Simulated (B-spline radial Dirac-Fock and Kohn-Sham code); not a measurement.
Radiative decay of the 3p3/2 hole in Th⁵⁺

System: the Th⁵⁺ ion in the configuration [Xe] 4f14 5d10 6s2 6p5.

These are calculated numbers from a radial finite-basis atomic code; the model is independent-particle rates on relativistic LDA orbitals of the hole state (multipoles up to L = 3, Coulomb Auger matrix elements, transition energies from Dirac-Fock).

| line | multipole | energy (eV) | width (meV) | share (%) |
| --- | --- | --- | --- | --- |
| M3-M4 | E1 | 560.6 | 0.154 | 0.126 |
| M3-M5 | E1 | 719.2 | 3.12 | 2.55 |
| M3-N1 | E1 | 2717.7 | 18.4 | 15.1 |
| M3-N2 | E2 | 2876.4 | 0.0607 | 0.0497 |
| M3-N3 | E2 | 3080.2 | 0.0510 | 0.0418 |
| M3-N4 | E1 | 3335.0 | 8.99 | 7.37 |
| Mγ (M3-N5) | E1 | 3372.7 | 68.0 | 55.7 |
| M3-N6 | E2 | 3709.1 | 0.155 | 0.127 |
| M3-N7 | E2 | 3718.4 | 0.919 | 0.752 |
| M3-O1 | E1 | 3756.2 | 4.61 | 3.78 |
| M3-O4 | E1 | 3960.7 | 1.89 | 1.55 |
| M3-O5 | E1 | 3967.6 | 14.6 | 12.0 |
| M3-P1 | E1 | 4013.6 | 1.05 | 0.856 |

The listed lines hold 100.0 % of the radiative rate. The radiative width is 0.122 eV in the length form and 0.121 eV in the velocity form; the two differ because the transition energies are not eigenvalue differences of the potential that gave the orbitals.
